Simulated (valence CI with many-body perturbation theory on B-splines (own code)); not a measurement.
E1 transitions of Fr LXXV

Calculated by relativistic CI+MBPT: three valence electrons over a frozen Dirac-Fock core [Ne], radial functions for each j: 11 s, 11 p, 10 d, 8 f, 5 g, 2 h, with the one-electron correlation potential Σ1, the two-electron term Σ2, the three-electron term Σ3, Breit, model QED; selected CI, second order for the rest, scaled by the run's own slope (own B-spline code, finite nucleus).

The last digits are not significant, and no measured levels were compared; by estimate large intervals hold to a few tenths of a per cent, small ones and those within an open d or f shell to about a per cent.

Lines 151 to 200 of 579 in falling wavelength, among levels below 4918.4 eV, chosen from the strongest by gf and those to the six lowest levels. Wavelengths and rates use the calculated energies. Electric multipoles are in the length gauge with retardation, E1 and E2 with the static RPA response of the core. Weak lines are less certain than strong ones. Lines between different terms over intervals too small for the method are left out, as are lines whose strength nearly cancels. The highest levels of a list are the least certain.

Levels are named by their leading jj configuration (3d3/2^4 stands for four electrons in 3d with j = 3/2), which in mixed levels can hold well under half, so a name can repeat and another be missing. Letters in brackets count levels of one name in rising energy.

| λ vac (Å) | Upper | Lower | A (s⁻¹) | S (a.u.) |
| --- | --- | --- | --- | --- |
| 27.63 | (3p1/2 3d3/2 3d5/2) J=5/2 [a] | (3p1/2 3p3/2 3d3/2) J=5/2 [a] | 2.28e+11 | 1.42e-02 |
| 27.62 | (3d3/2 3d5/2^2) J=3/2 [a] | (3p3/2 3d3/2 3d5/2) J=5/2 [b] | 3.57e+11 | 1.49e-02 |
| 27.60 | (3p1/2 3p3/2 3d5/2) J=3/2 [b] | (3p1/2 3p3/2^2) J=1/2 | 3.31e+11 | 1.37e-02 |
| 27.60 | (3d3/2 3d5/2^2) J=3/2 [a] | (3p3/2 3d3/2 3d5/2) J=3/2 [a] | 5.00e+11 | 2.08e-02 |
| 27.60 | (3p3/2 3d3/2 3d5/2) J=3/2 [b] | (3p3/2^2 3d3/2) J=1/2 | 5.53e+11 | 2.30e-02 |
| 27.59 | (3p3/2^2 3d5/2) J=5/2 [b] | (3p3/2^3) J=3/2 | 1.24e+12 | 7.71e-02 |
| 27.55 | (3s^2 3d5/2) J=5/2 | (3s^2 3p3/2) J=3/2 | 6.46e+11 | 4.00e-02 |
| 27.53 | (3s 3d5/2^2) J=5/2 | (3s 3p3/2 3d5/2) J=3/2 [a] | 1.64e+11 | 1.01e-02 |
| 27.52 | (3d3/2 3d5/2^2) J=3/2 [b] | (3p3/2 3d3/2 3d5/2) J=5/2 [d] | 7.37e+11 | 3.03e-02 |
| 27.52 | (3s 3p1/2 3d5/2) J=7/2 | (3s 3p1/2 3p3/2) J=5/2 | 4.73e+11 | 3.89e-02 |
| 27.51 | (3d3/2 3d5/2^2) J=7/2 [a] | (3p3/2 3d3/2 3d5/2) J=7/2 [a] | 3.47e+11 | 2.85e-02 |
| 27.49 | (3p1/2 3p3/2 3d5/2) J=5/2 [b] | (3p1/2 3p3/2^2) J=3/2 | 9.23e+11 | 5.68e-02 |
| 27.49 | (3p1/2 3d3/2 3d5/2) J=7/2 [b] | (3p1/2 3p3/2 3d3/2) J=5/2 [b] | 5.22e+11 | 4.28e-02 |
| 27.47 | (3s 3d3/2 3d5/2) J=5/2 [a] | (3s 3p3/2 3d3/2) J=3/2 [a] | 5.14e+11 | 3.15e-02 |
| 27.43 | (3p3/2 3d5/2^2) J=3/2 [b] | (3p3/2^2 3d5/2) J=3/2 | 1.23e+12 | 5.00e-02 |
| 27.39 | (3s 3p3/2 3d5/2) J=7/2 [a] | (3s 3p3/2^2) J=5/2 | 6.98e+11 | 5.66e-02 |
| 27.37 | (3d3/2 3d5/2^2) J=11/2 | (3p3/2 3d3/2 3d5/2) J=11/2 | 2.64e+11 | 3.21e-02 |
| 27.37 | (3p1/2 3d3/2 3d5/2) J=3/2 [b] | (3p1/2 3p3/2 3d3/2) J=1/2 [b] | 3.41e+11 | 1.38e-02 |
| 27.34 | (3d3/2 3d5/2^2) J=1/2 | (3p3/2 3d3/2 3d5/2) J=3/2 [a] | 4.17e+11 | 8.42e-03 |
| 27.34 | (3d3/2 3d5/2^2) J=1/2 | (3p3/2 3d3/2 3d5/2) J=1/2 [a] | 4.82e+11 | 9.72e-03 |
| 27.28 | (3d3/2 3d5/2^2) J=5/2 [a] | (3p3/2 3d3/2 3d5/2) J=5/2 [a] | 2.18e+11 | 1.31e-02 |
| 27.27 | (3s 3p1/2 3d5/2) J=5/2 [a] | (3s 3p1/2 3p3/2) J=3/2 [a] | 5.90e+11 | 3.55e-02 |
| 27.25 | (3s 3p3/2 3d5/2) J=3/2 [b] | (3s 3p3/2^2) J=1/2 | 5.19e+11 | 2.07e-02 |
| 27.20 | (3p3/2 3d3/2 3d5/2) J=5/2 [c] | (3p3/2^2 3d3/2) J=3/2 [a] | 4.03e+11 | 2.41e-02 |
| 27.20 | (3s 3d5/2^2) J=5/2 | (3s 3p3/2 3d5/2) J=7/2 [a] | 1.51e+11 | 8.99e-03 |
| 27.18 | (3p1/2 3p3/2 3d5/2) J=7/2 [b] | (3p1/2 3p3/2^2) J=5/2 | 7.38e+11 | 5.85e-02 |
| 27.18 | (3p1/2 3d5/2^2) J=1/2 | (3p1/2 3p3/2 3d5/2) J=3/2 [b] | 8.84e+11 | 1.75e-02 |
| 27.17 | (3s 3d3/2 3d5/2) J=3/2 [a] | (3s 3p3/2 3d3/2) J=1/2 [a] | 3.84e+11 | 1.52e-02 |
| 27.14 | (3d3/2 3d5/2^2) J=3/2 [b] | (3p3/2 3d3/2 3d5/2) J=3/2 [c] | 2.23e+11 | 8.80e-03 |
| 27.06 | (3p1/2 3d5/2^2) J=9/2 | (3p1/2 3p3/2 3d5/2) J=9/2 | 2.41e+11 | 2.36e-02 |
| 27.06 | (3d3/2 3d5/2^2) J=7/2 [b] | (3p3/2 3d3/2 3d5/2) J=7/2 [b] | 4.94e+11 | 3.87e-02 |
| 27.01 | (3p1/2 3d5/2^2) J=7/2 | (3p1/2 3p3/2 3d5/2) J=7/2 [a] | 2.54e+11 | 1.98e-02 |
| 27.00 | (3p1/2 3d5/2^2) J=5/2 | (3p1/2 3p3/2 3d5/2) J=5/2 [a] | 6.21e+11 | 3.62e-02 |
| 26.98 | (3p1/2 3d5/2^2) J=3/2 | (3p1/2 3p3/2 3d5/2) J=3/2 [a] | 6.16e+11 | 2.39e-02 |
| 26.93 | (3p3/2 3d3/2 3d5/2) J=3/2 [b] | (3p3/2^2 3d3/2) J=3/2 [a] | 3.86e+11 | 1.49e-02 |
| 26.90 | (3p3/2 3d3/2 3d5/2) J=3/2 [c] | (3p3/2^2 3d3/2) J=1/2 | 2.25e+11 | 8.64e-03 |
| 26.88 | (3s 3d5/2^2) J=1/2 | (3s 3p3/2 3d5/2) J=1/2 | 4.33e+11 | 8.31e-03 |
| 26.79 | (3s 3p1/2 3d5/2) J=5/2 [b] | (3s 3p1/2 3p3/2) J=5/2 | 1.34e+11 | 7.62e-03 |
| 26.78 | (3d3/2 3d5/2^2) J=9/2 | (3p3/2 3d3/2 3d5/2) J=9/2 [a] | 3.14e+11 | 2.97e-02 |
| 26.77 | (3p1/2^2 3d5/2) J=5/2 | (3s 3p1/2 3d3/2) J=3/2 [a] | 1.41e+11 | 8.03e-03 |
| 26.71 | (3d5/2^3) J=9/2 | (3p3/2 3d5/2^2) J=11/2 | 8.71e+10 | 8.20e-03 |
| 26.68 | (3s 3d3/2 3d5/2) J=9/2 | (3s 3p3/2 3d3/2) J=7/2 | 6.59e+11 | 6.18e-02 |
| 26.65 | (3s 3d5/2^2) J=5/2 | (3s 3p3/2 3d5/2) J=5/2 [a] | 8.31e+11 | 4.66e-02 |
| 26.58 | (3d3/2 3d5/2^2) J=5/2 [b] | (3p3/2 3d3/2 3d5/2) J=5/2 [b] | 2.83e+11 | 1.57e-02 |
| 26.53 | (3s 3p1/2 3d5/2) J=3/2 | (3s 3p1/2 3p3/2) J=5/2 | 2.45e+10 | 9.03e-04 |
| 26.51 | (3s 3d5/2^2) J=3/2 | (3s 3p3/2 3d5/2) J=3/2 [a] | 4.71e+11 | 1.73e-02 |
| 26.35 | (3d5/2^3) J=3/2 | (3p3/2 3d5/2^2) J=5/2 [a] | 5.49e+11 | 1.98e-02 |
| 26.21 | (3s 3d3/2 3d5/2) J=7/2 [b] | (3s 3p3/2 3d3/2) J=7/2 | 1.19e+11 | 8.49e-03 |
| 26.17 | (3s 3d5/2^2) J=9/2 | (3s 3p3/2 3d5/2) J=9/2 | 3.72e+11 | 3.29e-02 |
| 25.95 | (3s 3p3/2 3d5/2) J=7/2 [b] | (3s 3p3/2^2) J=5/2 | 3.92e+11 | 2.71e-02 |

Timing: the run behind this needed 30 s on one thread of AMD EPYC 9R45 (Zen 5). The host was shared, so the time is rough.
